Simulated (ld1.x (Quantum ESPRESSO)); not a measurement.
## Debugging a pseudopotential input (americium, ld1.x (Quantum ESPRESSO) 7.5)

Command:

```bash
ld1.x < Am.in > Am.out
```

Input:

```
&input
   title='Am', zed=95., rel=1, dft='PBE', iswitch=3,
   config='[Rn] 5f7 6d0 7s2 7p0',
   nld=4, rlderiv=2.90, eminld=-6.0, emaxld=5.0, deld=0.02
 /
 &inputp
   pseudotype=2, tm=.true., lloc=0,
   nlcc=.false.,
   file_wfcaegen='ae.wfc', file_wfcncgen='nc.wfc', file_beta='beta', file_chi='chi'
 /
4
6P  2  1   6.00   0.00  1.55  1.55  0.0
6D  3  2   0.00   0.00  2.65  2.65  0.0
5F  4  3   7.00   0.00  1.40  1.40  0.0
6S  1  0   2.00   0.00  1.75  1.75  0.0
 &test
   configts(1)='5f7 6s2 6p6 6d0 7s2 7p0'
 /
```

This is an input that runs to its end, with one change: file_pseudopw left out.

**Question.** How does the run end?

**Answer.** The program runs through. The occupied levels of the test differ from the all-electron ones by at most 0.01620 Ry (unchanged input: 0.01620 Ry). No file is written.

```
     n l     nl             e AE (Ry)        e PS (Ry)    De AE-PS (Ry)
     4 3     5F   1( 7.00)       -0.18590       -0.18587       -0.00002
     1 0     6S   1( 2.00)       -3.73551       -3.73552        0.00001
     2 1     6P   1( 6.00)       -1.68010       -1.68011        0.00001
     3 2     6D   1( 0.00)       -0.08637       -0.08637       -0.00000
     2 0     7S   1( 2.00)       -0.28493       -0.30114        0.01620  !
     3 1     7P   1( 0.00)       -0.06885       -0.06885        0.00000

     eps = 3.0E-15  iter = 15

     Etot =  -60780.850970 Ry,  -30390.425485 Ha, -826965.606050 eV
     Etotps =  -165.541853 Ry,     -82.770926 Ha,   -2252.311646 eV

     Ekin =     107.730942 Ry,      53.865471 Ha,    1465.754137 eV
     Encl =    -347.438459 Ry,    -173.719230 Ha,   -4727.141055 eV
     Ehrt =     151.527811 Ry,      75.763906 Ha,    2061.640897 eV
     Ecxc =     -18.064382 Ry,      -9.032191 Ha,    -245.778433 eV
     Epseu=     -59.297765 Ry,     -29.648882 Ha,    -806.787191 eV

     ---------------------- End of pseudopotential test ----------------------
```

Timing: of two timed runs behind this, the shorter took 1.2 s of wall time and the longer 6.5 s, on one thread (processor not recorded).
